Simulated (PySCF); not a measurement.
Ground-state electric properties of a mixed set of molecules.

All values: PBE0/def2-SVPD (PySCF) at GFN2-xTB geometries, gas phase, one conformer each. Core orbitals are frozen in the response; Δα² is half the sum of the squared differences of the principal polarisabilities.

(1) Rank by polarisability anisotropy Δα, highest first.
A. `CC1=C(Cl)N=NN1`
B. `[SiH3]C1=NN=C(Cl)C=C1`
C. `C#Cc1cnc[nH]1`
D. `[CH3:1][CH2:2][O:3][C@H:4]1[CH2:5][SiH2:6]1` with C1–C2–O3–C4 177°, C2–O3–C4–C5 -160°
E. `[CH3:1][S:2](=[O:3])(=[O:4])[c:5]1[cH:6][cH:7][cH:8][s:9]1` with C1–S2–C5–C6 116°

(2) Rank by mean static polarisability, highest first.
A. `C#CC1=CN=CN1`
B. `O[SiH2][C@@H](C=C)C`
C. `CCO[C@H]1C[SiH2]1`
D. `s1c(S(=O)(=O)C)ccc1`
E. `c1(c(C)[nH]nn1)Cl`
F. `[SiH3]C1=NN=C(Cl)C=C1`

(3) Rank by HOMO energy, lowest first.
A. `[SiH2](O)[C@@H](C=C)C`
B. `C#CC1=CN=CN1`
C. `CS(=O)(=O)C1=CC=CS1`
D. `[SiH3]C1=NN=C(Cl)C=C1`
E. `CCO[C@H]1C[SiH2]1`

Answers

(1) B (10.63 Å³), C (9.15 Å³), E (6.21 Å³), A (5.02 Å³), D (3.36 Å³).

(2) F (15.02 Å³), D (14.78 Å³), C (12.27 Å³), B (11.75 Å³), A (10.66 Å³), E (10.02 Å³).

(3) C (-7.74 eV), A (-7.23 eV), D (-7.04 eV), B (-6.58 eV), E (-6.34 eV).

All values together:

| SMILES | formula | μ (D) | HOMO (eV) | LUMO (eV) | α (Å³) | Δα (Å³) | electrons | α per electron (Å³) |
| --- | --- | --- | --- | --- | --- | --- | --- | --- |
| CCO[C@H]1C[SiH2]1 | C4H10OSi | 1.03 | -6.34 | 0.16 | 12.27 | 3.36 | 56 | 0.219 |
| Cc1[nH]nnc1Cl | C3H4ClN3 | 5.31 | -7.24 | -0.30 | 10.02 | 5.02 | 60 | 0.167 |
| [SiH3]c1ccc(Cl)nn1 | C4H5ClN2Si | 4.07 | -7.04 | -1.92 | 15.02 | 10.63 | 74 | 0.203 |
| C#Cc1cnc[nH]1 | C5H4N2 | 3.19 | -6.58 | -0.58 | 10.66 | 9.15 | 48 | 0.222 |
| C=C[C@@H](C)[SiH2]O | C4H10OSi | 1.57 | -7.23 | -0.19 | 11.75 | 3.39 | 56 | 0.210 |
| CS(=O)(=O)c1cccs1 | C5H6O2S2 | 5.04 | -7.74 | -1.53 | 14.78 | 6.21 | 84 | 0.176 |

Conformers: `[CH3:1][CH2:2][O:3][C@H:4]1[CH2:5][SiH2:6]1` with C1–C2–O3–C4 177°, C2–O3–C4–C5 -160°; `[CH2:1]=[CH:2][C@@H:3]([CH3:4])[SiH2:5][OH:6]` with C1–C2–C3–C4 144°, C2–C3–Si5–O6 57°, C3–Si5–O6–H -35°; `[CH3:1][S:2](=[O:3])(=[O:4])[c:5]1[cH:6][cH:7][cH:8][s:9]1` with C1–S2–C5–C6 116°.

Task: How closely does the mean polarisability follow the number of electrons in this set?

Result: The correlation coefficient is 0.85; α per electron runs from 0.167 to 0.222 Å³.

Timing: 6 timed runs behind this (TDDFT PBE0/def2-SVPD; inputs of 11 to 16 atoms) took 33 to 97 s of wall time each (median 50 s), on one thread of various Arm Neoverse and Intel Xeon processors (where recorded). Some hosts were shared, so the times are rough.
